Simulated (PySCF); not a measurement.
[Lu(mal)]2+ relaxed at several levels

Computed with PySCF 2.14.0, PBE0, def2-SVP on the ligands, density fitting, scalar-relativistic core potentials, no spin-orbit coupling, vacuum. Each row is relaxed at its own level from the same template. Distances are means of the shortest metal–ligand contacts, charges and spins Mulliken's; removal energies are rigid, with the ligand's formal charge and no counterpoise, so too large; for an anion taken off a cation in vacuum most of it is the attraction of opposite charges, and multiply charged cations can part far more cheaply with an electron moved from ligand to metal. lcecp potentials hold a fixed number of 4f electrons in the core, out of states, spins and gaps. Ligands: mal malondialdehyde enolate.

| level | basis on the metal | point group | M–mal (Å) | charge on M (e) | HOMO–LUMO gap (eV) | removal of one mal (eV) | strongest infrared band, degenerate modes summed (cm⁻¹) | unstable modes (below −25 cm⁻¹) |
| --- | --- | --- | --- | --- | --- | --- | --- | --- |
| PBE0 | def2-SVP with ECP28 | C2v | 1.967 | 1.88 | 4.51 | 27.99 | 1575 | 0 |

Problem. What does the calculation give for PBE0, lcecp-1-SVP with ECP60?

Solution. point group: C2v, M–mal (Å): 1.992, charge on M (e): 1.78, removal of one mal (eV): 27.46, strongest infrared band, degenerate modes summed (cm⁻¹): 1574, unstable modes (below −25 cm⁻¹): 0.
```xyz
9

Lu    0.0000    0.0000   -0.4491
O     1.2962    0.0000    1.0631
O    -1.2962    0.0000    1.0631
C     1.2167    0.0000    2.3657
C    -1.2167    0.0000    2.3657
C     0.0000    0.0000    3.0425
H     2.1774    0.0000    2.9028
H    -2.1774    0.0000    2.9028
H     0.0000    0.0000    4.1355
```

One start shape was tried for each, so a minimum needn't be the lowest isomer.

Time and hardware: 8 timed runs behind this (inputs of 9 atoms) needed 0.1 s to 8.3 min of wall time each (median 54 s), on 2 to 4 threads of Arm Neoverse V1 or Intel Xeon at 2.5 GHz (Skylake/Cascade Lake). The hosts were shared with other jobs.
